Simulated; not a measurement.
```yaml
crystal:
  periodic: [false, false, false]
  atoms:
    - {symbol: Ga, position_ang: [0.269246, -0.046765, -1.394420]}
    - {symbol: Cl, position_ang: [-0.968768, -1.216928, -2.724791]}
    - {symbol: Cl, position_ang: [1.928164, 1.050093, -2.241150]}
    - {symbol: N, position_ang: [-0.841021, 1.116583, -0.199952]}
    - {symbol: C, position_ang: [-0.393630, 2.525254, -0.157378]}
    - {symbol: C, position_ang: [-2.291075, 1.048136, -0.480892]}
    - {symbol: Ga, position_ang: [-0.275275, 0.042041, 1.393396]}
    - {symbol: Cl, position_ang: [0.956558, 1.208634, 2.732693]}
    - {symbol: Cl, position_ang: [-1.937089, -1.058350, 2.229666]}
    - {symbol: N, position_ang: [0.840036, -1.117353, 0.199786]}
    - {symbol: C, position_ang: [0.400438, -2.528503, 0.158786]}
    - {symbol: C, position_ang: [2.289755, -1.040594, 0.480413]}
    - {symbol: H, position_ang: [-0.931872, 3.072734, 0.634278]}
    - {symbol: H, position_ang: [0.682889, 2.581836, 0.051592]}
    - {symbol: H, position_ang: [-0.587384, 3.016573, -1.125476]}
    - {symbol: H, position_ang: [-2.857520, 1.572466, 0.306753]}
    - {symbol: H, position_ang: [-2.513884, 1.518516, -1.453147]}
    - {symbol: H, position_ang: [-2.628324, 0.003710, -0.514735]}
    - {symbol: H, position_ang: [0.940724, -3.073598, -0.633127]}
    - {symbol: H, position_ang: [0.598378, -3.018002, 1.126974]}
    - {symbol: H, position_ang: [-0.676026, -2.591077, -0.048616]}
    - {symbol: H, position_ang: [2.621621, 0.005659, 0.511788]}
    - {symbol: H, position_ang: [2.515228, -1.507438, 1.453742]}
    - {symbol: H, position_ang: [2.858852, -1.563615, -0.306182]}
basis:
  gaussian: {orbitals: pcseg-2, fitting: {mean_field: def2-universal-jkfit}}
total_charge: 1
magnetization: {spin_polarized: false, initial_magnetization: 1}
hamiltonian: {xc: {name: PBE0}, dispersion: d3bjatm}
scf: {omitted_lower_state_checks: [starts]}
output: {forces: true}
```

```sh
$ dft run in.yaml --threads 2 --pin off --events-out ev --progress --plain --max-ram 32768MiB --backend cuda --devices 0, --max-vram 18GiB
```

Shortened log:

```
Functional definition: PBE0
  name "PBE0"
  cite "Adamo & Barone, J. Chem. Phys. 110, 6158 (1999) doi:10.1063/1.478522"
  cite "Perdew, Burke & Ernzerhof, Phys. Rev. Lett. 77, 3865 (1996) doi:10.1103/PhysRevLett.77.3865"
  parent pbe
  parameter a = 0.25
  parameter kappa = 0.804
  parameter beta = 0.06672455060314922
  exchange = (1 - a)*pbe_x(kappa = kappa, mu = beta*pi^2/3) + a*exact_x
  correlation = pbe_c(beta = beta)
these checks for a lower state are left out or cut short: starts
1714 factors; integrals over basis functions are off by at most 1.0e0 eV
mean field evaluation 1: about -162112.8291 eV, gradient 1.1e2 eV
mean field evaluation 2: about -162112.8268 eV, gradient 1.1e2 eV
mean field evaluation 4: about -162133.0663 eV, gradient 4.4e1 eV
mean field evaluation 8: about -162137.7829 eV, gradient 4.5e-1 eV
mean field evaluation 16: about -162137.7846 eV, gradient 2.2e-3 eV
mean field -162137.78459594 eV, -5958.4536829632 hartree, gradient 1.3e-5 eV, S^2 0.750000; 0 other end points of the search recorded, 0 dependent functions left out
the calculation of the forces begins
reference -162137.78464640 eV, -5958.4536848176 hartree; 90, 89 occupied and 480, 481 virtual orbitals, 1714 factors
Total energy: -162138.74038021 eV, -5958.4888073874 hartree
Atom 0 at     0.269246    -0.046765    -1.394420 Å, force     0.317043    -0.055385    -1.637028 eV/Å
Atom 1 at    -0.968768    -1.216928    -2.724791 Å, force     0.329742     0.325955     0.432091 eV/Å
Atom 2 at     1.928164     1.050093    -2.241150 Å, force    -0.472062    -0.301748     0.298468 eV/Å
Atom 3 at    -0.841021     1.116583    -0.199952 Å, force    -0.779910     1.042935    -0.184190 eV/Å
Atom 4 at    -0.393630     2.525254    -0.157378 Å, force     0.339241    -0.010066     0.067335 eV/Å
Atom 5 at    -2.291075     1.048136    -0.480892 Å, force    -0.078426    -0.337314    -0.006382 eV/Å
Atom 6 at    -0.275275     0.042041     1.393396 Å, force    -0.323432     0.050258     1.635931 eV/Å
Atom 7 at     0.956558     1.208634     2.732693 Å, force    -0.328717    -0.325237    -0.434937 eV/Å
Atom 8 at    -1.937089    -1.058350     2.229666 Å, force     0.472345     0.302089    -0.295424 eV/Å
Atom 9 at     0.840036    -1.117353     0.199786 Å, force     0.786373    -1.037762     0.185282 eV/Å
Atom 10 at     0.400438    -2.528503     0.158786 Å, force    -0.339963     0.009718    -0.065373 eV/Å
Atom 11 at     2.289755    -1.040594     0.480413 Å, force     0.078192     0.337059     0.004355 eV/Å
Atom 12 at    -0.931872     3.072734     0.634278 Å, force     0.046058    -0.185875    -0.284068 eV/Å
Atom 13 at     0.682889     2.581836     0.051592 Å, force    -0.347447    -0.033909    -0.067275 eV/Å
Atom 14 at    -0.587384     3.016573    -1.125476 Å, force    -0.066553    -0.167585     0.291179 eV/Å
Atom 15 at    -2.857520     1.572466     0.306753 Å, force     0.226018    -0.045049    -0.253000 eV/Å
Atom 16 at    -2.513884     1.518516    -1.453147 Å, force     0.113611    -0.027772     0.321733 eV/Å
Atom 17 at    -2.628324     0.003710    -0.514735 Å, force     0.123585     0.333096     0.014464 eV/Å
Atom 18 at     0.940724    -3.073598    -0.633127 Å, force    -0.046347     0.185796     0.283593 eV/Å
Atom 19 at     0.598378    -3.018002     1.126974 Å, force     0.065136     0.167594    -0.291251 eV/Å
Atom 20 at    -0.676026    -2.591077    -0.048616 Å, force     0.347510     0.035792     0.066121 eV/Å
Atom 21 at     2.621621     0.005659     0.511788 Å, force    -0.121960    -0.333717    -0.013025 eV/Å
Atom 22 at     2.515228    -1.507438     1.453742 Å, force    -0.113868     0.026429    -0.321953 eV/Å
Atom 23 at     2.858852    -1.563615    -0.306182 Å, force    -0.226170     0.044699     0.253354 eV/Å
Dipole moment:     0.004392     0.003465     0.000744 e Å
Checks for a lower state left out: starts
```

Run time 22 s (2 threads of AMD EPYC 7R13 on a shared host and a share (18 GiB) of an NVIDIA H100 80GB HBM3), peak host memory 1.3 GiB.

With spin_polarized false and unpaired electrons the run is restricted open-shell.

The dipole of an ion depends on the origin.
